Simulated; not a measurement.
A geometry optimisation was started from the structure below. Ga2Cl4, start arrangement: two monomers face to face.

```xyz
6

Ga     0.0000     0.0000    -1.7200
Ga     0.0000     0.0000     1.7200
Cl     2.2400     0.0000    -1.7200
Cl    -2.2400     0.0000    -1.7200
Cl     0.0000     2.2400     1.7200
Cl     0.0000    -2.2400     1.7200
```
Charge 0, spin multiplicity 1.

Question: What does the optimisation end at, by PBE0-D3(BJ)/def2-TZVP, restricted as run?

Answer: After 9 energy evaluations the energy has fallen by 3.82 eV and the atoms rearrange to a network that is three-dimensional, 5 bonds (4 Cl with 1 neighbour, 2 Ga with 3 neighbours), SMILES [Cl][Ga]([Cl])[Ga]([Cl])[Cl]. Against the start: Newly counted as bonds: Ga1–Ga2 (3.44 → 2.44 Å). The end point (D2d): very flat minimum (lowest mode 11 cm⁻¹; its symmetry is not resolved).

Final geometry:
```xyz
6

Ga     0.0000     0.0000    -1.2217
Ga     0.0000     0.0000     1.2217
Cl     1.8076     0.0000    -2.3537
Cl    -1.8076     0.0000    -2.3537
Cl     0.0000     1.8076     2.3537
Cl     0.0000    -1.8076     2.3537
```

Bonds are judged by distance (1.2 times the sum of covalent radii, 1.32 for bridging hydrogen, 1.5 where pieces are held stiffly; atoms across a flat four-ring of two O, N, S or halogen bridges, and doubly bridged s-block atoms, are not joined).
